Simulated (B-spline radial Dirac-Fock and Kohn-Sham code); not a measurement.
# Cm³⁺: photoemission with 868 eV photons

System: curium as Cm³⁺, 1s2 2s2 2p6 3s2 3p6 3d10 4s2 4p6 4d10 4f14 5s2 5p6 5d10 5f7 6s2 6p6.

Input file task.json (cfg lists n, l and occupation; rrms is the nuclear radius in fm):

```json
{"items": [{
  "Z": 96,
  "q": 3,
  "cfg": [[1, 0, 2], [2, 0, 2], [2, 1, 6], [3, 0, 2], [3, 1, 6], [3, 2, 10], [4, 0, 2], [4, 1, 6], [4, 2, 10], [4, 3, 14], [5, 0, 2], [5, 1, 6], [5, 2, 10], [5, 3, 7], [6, 0, 2], [6, 1, 6]],
  "A": 247,
  "rrms": 5.8153,
  "do": ["binding", "quiet", "photo"],
  "hv": [26.0, 35.7, 51.1, 64.2, 71.4, 76.0, 188.0, 217.0, 271.0, 442.0, 459.0, 487.0, 861.0, 868.0, 1300.0, 1920.0, 4560.0, 7060.0, 7870.0, 8720.0, 13500.0, 18500.0, 53900.0, 122000.0]
}]}
```

Run with: `python xray_run.py task.json out`

Method: Dirac-Hartree-Slater photoionisation with all multipoles and Dirac-Fock thresholds. Computed with a radial finite-basis atomic code. The asymmetry parameter β is from the dipole term alone. Kinetic energies are from the vacuum level. Open shells are spread statistically over j, without multiplet splitting.

```csv
subshell,electrons,binding (eV),kinetic (eV),σ (kb),β
4f5/2,6,522.7,345.3,1210,0.43
4f7/2,8,508.7,359.3,?,?
5s,2,423.8,444.2,22.1,1.22
5p1/2,2,348.7,519.3,15.5,0.43
5p3/2,4,276.3,591.7,76.3,0.75
5d3/2,4,163.6,704.4,71.5,0.43
5d5/2,6,152.7,715.3,113,0.87
5f5/2,3,35.84,832.2,51.6,0.83
5f7/2,4,34.45,833.5,66.1,0.87
6s,2,88.94,779.1,5.52,1.38
6p1/2,2,64.35,803.7,3.49,0.79
6p3/2,4,51.56,816.4,13.5,0.94
```

Question: What are σ and β for 4f7/2?

Answer: σ = 1590 kb, the largest of all subshells and 49 % of the total, and β = 0.47.

Run: 6.1 s of CPU time on 1 thread of Intel(R) Xeon(R) Platinum 8559C (shared host), peak memory 0.50 GiB.
